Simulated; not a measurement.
Reactions of B2FH3O (`BOBF`).

Calculated with an electronic-structure code (gas phase, PBE0-D4/def2-TZVP geometries, no zero-point term in ΔE). CCSD(T)/CBS is the MP2 limit (def2-TZVPP, def2-QZVPP) plus CCSD(T) − MP2 in def2-TZVPP, frozen cores. This one scheme is used for every species. For Ge, Se outer-core shells are correlated without core-valence functions, which leaves a few kJ/mol of doubt a bond. Scalar relativity is left out up to krypton. Each species was taken in one conformer, which may not be the lowest.

(1) Order these by ΔE at CCSD(T)/CBS, lowest first. (Best estimate.)
A. `BOBF` + `N[SiH]([SiH3])S` → `BOB[SiH3]` + `N[SiH](F)S`
B. `BOBF` + H₂ → `BF` + `BO`
C. `BOBF` + `C[CH]([SiH3])[GeH3]` → `CC([SiH3])BF` + `B[O][GeH3]`
D. `BOBF` + `CCN` → `BNCC` + `OBF`
E. `BOBF` + `CC[Se]C=N` → `CC[Se]BF` + `BOC=N`
F. `BOBF` + H₂S → `FBS` + `BO`

Largest T1 diagnostic: 0.015, for `BOC=N`.

Answers

(1) D (-10.4 kcal/mol), A (+5.2 kcal/mol), F (+10.4 kcal/mol), E (+15.6 kcal/mol), C (+17.8 kcal/mol), B (+25.2 kcal/mol).

Wall-clock times of runs on species here: PBE0-D4/def2-TZVP vibrational analysis (15 runs), 0.15 s to 2.9 min each. They ran on 2 to 4 threads of various Arm Neoverse and Intel Xeon processors (where recorded). Some shared hosts; development build.
